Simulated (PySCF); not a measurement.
Compound: N-acetylpyrrolidine, C6H11NO.
SMILES with atom numbers: `[CH3:1][C:2](=[O:3])[N:4]1[CH2:5][CH2:6][CH2:7][CH2:8]1` (hydrogens: H9, H10, H11 on C1; H12, H13 on C5; H14, H15 on C6; H16, H17 on C7; H18, H19 on C8)

Structure used (GFN2-xTB), in Å, numbered top down from 1:
```xyz
19
C6H11NO angstrom
C      2.558    0.656   -0.040
C      1.643   -0.532    0.172
O      2.052   -1.647    0.437
N      0.324   -0.275    0.052
C     -0.659   -1.337    0.191
C     -1.909   -0.768   -0.469
C     -1.790    0.724   -0.160
C     -0.291    0.986   -0.306
H      2.374    1.414    0.718
H      3.588    0.320    0.038
H      2.393    1.096   -1.020
H     -0.830   -1.546    1.253
H     -0.284   -2.249   -0.278
H     -2.822   -1.209   -0.077
H     -1.876   -0.931   -1.547
H     -2.384    1.345   -0.827
H     -2.104    0.916    0.867
H      0.052    1.794    0.347
H     -0.044    1.253   -1.342
```

A PySCF run (density fitting, gas phase, GFN2-xTB geometry) gave HOMO -6.75 eV, LUMO 1.00 eV, dipole 4.30 D and E = -364.789 Eh.

Question: Which of these levels was it?
A. PBE0/def2-SVPD
B. OLYP/pcSseg-0
C. PBE0/pcSseg-1

Answer: C. It is PBE0/pcSseg-1. All candidates on this geometry:

```tsv
level and settings	kind	basis functions	SCF cycles	E (Eh)	HOMO (eV)	LUMO (eV)	dipole (D)
OLYP/pcSseg-0	GGA	94	15	-364.2657	-5.09	0.24	4.14
PBE0/def2-SVPD	global hybrid	251	14	-364.5924	-6.84	0.38	4.39
PBE0/pcSseg-1, start guess huckel	global hybrid	191	14	-364.7889	-6.75	1.00	4.30
```

The nearest other candidate, by the summed differences of HOMO and LUMO, is PBE0/def2-SVPD: its HOMO differs by -0.09 eV and its LUMO by -0.62 eV. Cycle counts include a coarse-grid stage where the run had one.

Run times: 3 timed runs behind this (inputs of 19 atoms) needed 21 to 42 s of wall time each, on one thread of Arm Neoverse V2. For example: TDDFT OLYP/pcSseg-0, 21 s; PBE0/pcSseg-1 NMR shielding, 31 s. Each time covers all that its run computed. The hosts were shared with other jobs, which can slow a run.
